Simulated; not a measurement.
`BN` + `CC(C)N` → `BNC(C)C` + NH₃ at 700 K and 1 bar (ligand exchange at a B–N bond).

Gas-phase electronic energies from the program, PBE0-D4/def2-TZVP geometries. CCSD(T)/CBS is the MP2 limit (def2-TZVPP, def2-QZVPP) plus CCSD(T) − MP2 in def2-TZVPP, frozen cores. This one scheme is used for every species. One conformer a species, not always the lowest.

```tsv
species	CCSD(T)/CBS energy (Eh)	H − E (kJ/mol)	S (J/(mol·K))
`BN`	-81.93499	163.7	282.2
`CC(C)N`	-174.28253	389.3	410.3
`BNC(C)C`	-199.71335	435.9	462.6
NH₃	-56.50880	116.9	226.5
```

H − E and S are ideal-gas, rigid-rotor, harmonic terms from PBE0-D4/def2-TZVP, for one conformer and one mirror image of each species. 1 Eh = 2625.50 kJ/mol, R = 8.31446 J/(mol·K).

Task: By hand: ΔE, ΔH, ΔS and ΔG.

Result: ΔE = (-199.71335) + (-56.50880) − (-81.93499) − (-174.28253) = -0.00463 Eh = -12.2 kJ/mol. Δ(H − E) = 435.9 + 116.9 − 163.7 − 389.3 = -0.2, so ΔH = -12.4 kJ/mol. ΔS = 462.6 + 226.5 − 282.2 − 410.3 = -3.4 J/(mol·K). ΔG = -12.4 − 700 × (-3.4)/1000 = -10.0 kJ/mol.

Task: By hand: the equilibrium constant, and the temperature at which ΔG would vanish if ΔH and ΔS stayed fixed.

Result: log₁₀ K = −ΔG/(RT ln 10) = 0.7. ΔG = 0 at ΔH/ΔS = 3647 K, far beyond where these terms or the molecules hold.

The number of gas molecules stays the same, so ΔS is small and ΔH decides. A doubt of 5 kJ/mol in ΔE shifts log₁₀ K by 0.4 here. Other conformers and mirror images would add mixing entropy, several J/(mol·K) or more a flexible species. These are equilibria of isolated gas molecules and say nothing of rates. Largest T1 diagnostic: 0.012 (customary marks: 0.02 for closed shells, 0.045 for open ones).

Wall times of runs on species here (4 to 15 atoms): PBE0-D4/def2-TZVPP single point (4 runs), 0.46 to 2.7 s each on 2 to 4 threads; CCSD(T)/def2-QZVPP single point (2 runs), 10 to 18 s each on 2 threads; MP2/def2-QZVPP single point (2 runs), 19 to 27 s each on 4 threads; PBE0-D4/def2-TZVP vibrational analysis (4 runs), 7.5 s to 2.9 min each on 2 to 4 threads. They ran on AMD EPYC 7R13 or Arm Neoverse V2 (where recorded). Some hosts were shared, and the program was a development build.
